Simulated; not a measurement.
Reactions of ClGeH2I (`[Cl][GeH2][I]`).

Calculated with an electronic-structure code (gas phase, PBE0-D4/def2-TZVP geometries, no zero-point term in ΔE). CBS: MP2 limit from def2 TZ/QZ plus the TZ coupled-cluster correction, frozen cores. This one scheme is used for every species, atoms too. Functionals use def2-TZVPP. Open shells (•) are unrestricted, without spin–orbit coupling. Spin–orbit coupling would lower the free atoms: strongly for I. def2 core potentials past Kr. For Ge, I, Sn outer-core shells are correlated without core-valence functions, so the limit isn't a true one: a few kJ/mol of doubt a bond, and 10 to 20 or more in all where bonds break to atoms. Scalar relativity is left out up to krypton. One conformer a species, not always the lowest.

```json
{"reaction": "`[Cl][GeH2][I]` + CH₃OH → `C[O][GeH2][I]` + HCl", "PBE-D4 (kJ/mol)": "51"}
{"reaction": "`[Cl][GeH2][I]` → `[Cl][GeH]` + HI", "PBE-D4 (kJ/mol)": "185"}
{"reaction": "`[Cl][GeH2][I]` → `[Cl][GeH2]`• + I•", "PBE-D4 (kJ/mol)": "310"}
{"reaction": "`[Cl][GeH2][I]` + `S[SiH2]Cl` → `Cl[SiH2][S][GeH2][Cl]` + HI", "PBE-D4 (kJ/mol)": "24"}
{"reaction": "`[Cl][GeH2][I]` + `FCCl` → `[GeH3][I]` + `FC(Cl)Cl`", "PBE-D4 (kJ/mol)": "128"}
{"reaction": "`[Cl][GeH2][I]` + `O[CH2][SnH]([F])[Cl]` → `[F][GeH]([Cl])[I]` + `O[CH2][SnH2][Cl]`", "PBE-D4 (kJ/mol)": "8"}
{"reaction": "`[Cl][GeH2][I]` → `ClI` + `[GeH2]`", "PBE-D4 (kJ/mol)": "383"}
{"reaction": "`[Cl][GeH2][I]` + `C=NBC` → `[CH3][GeH2][Cl]` + `C=NBI`", "PBE-D4 (kJ/mol)": "25"}
{"reaction": "`[Cl][GeH2][I]` + HI → `[I][GeH2][I]` + HCl", "PBE-D4 (kJ/mol)": "-14"}
{"reaction": "`[Cl][GeH2][I]` + `C[SiH](O)[Si](O)(O)O` → `[CH3][GeH2][I]` + `O[SiH](Cl)[Si](O)(O)O`", "PBE-D4 (kJ/mol)": "-29"}
```

Q: Give the CCSD(T)/CBS values in the same order. (An estimate is asked.)

A: the program gave: 44, 195, 326, 25, 137, 10, 392, 18, -16, -37 kJ/mol.

Largest T1 diagnostic: 0.014, for `C=NBC`.

Wall times of runs on species here (2 to 15 atoms): PBE-D4/def2-TZVPP single point (24 runs), 0.25 to 14 s each on 2 to 4 threads, plus one NVIDIA H100 GPU for 3 of the runs; PBE0-D4/def2-TZVP vibrational analysis (19 runs), 1.5 s to 6.6 min each on 2 to 4 threads. They ran on various AMD EPYC, Arm Neoverse and Intel Xeon processors (where recorded). Some hosts and some GPUs were shared with other jobs. The program was a development build.
